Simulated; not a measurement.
The same hydrogenolysis along the group B, Al, Ga, In.

Computed with an electronic-structure code on PBE0-D4/def2-TZVP structures; ΔE is electronic, products minus reactants. CCSD(T)/CBS adds triple-zeta CCSD(T) − MP2 to the extrapolated MP2 energy (def2 sets, frozen cores). This one scheme is used for every species. Functionals use def2-TZVPP. Elements past krypton have def2 core potentials. For Ga, In outer-core shells are correlated without core-valence functions, which leaves a few kJ/mol of doubt a bond. Scalar relativity is left out up to krypton.

```tsv
reaction	HF/CBS(def2) (kcal/mol)	B97M-V (kcal/mol)	PBE0-D4 (kcal/mol)
`CB(C)F` + H₂ → `CBC` + H–F	32.0	34.8	32.1
`[CH3][Al]([CH3])[F]` + H₂ → `[CH3][AlH][CH3]` + H–F	41.8	41.9	41.2
`[CH3][Ga]([CH3])[F]` + H₂ → `[CH3][GaH][CH3]` + H–F	22.0	22.7	21.5
`[CH3][In]([CH3])[F]` + H₂ → `[CH3][InH][CH3]` + H–F	15.7	18.2	16.4
```

**Question.** Give the CCSD(T)/CBS values in the same order. (Estimate.)

**Answer.** The calculation gave: 31.8, 43.0, 22.2, 18.2 kcal/mol.

Largest T1 diagnostic: 0.014, for `[CH3][In]([CH3])[F]`.

Wall-clock times of runs on species here (2 to 10 atoms): PBE0-D4/def2-TZVPP single point (10 runs), 0.05 to 3.5 s each; PBE0-D4/def2-TZVP vibrational analysis (10 runs), 0.15 s to 2.5 min each. They ran on 2 to 4 threads of Arm Neoverse V2 (where recorded). Some hosts were shared, and the program was a development build.
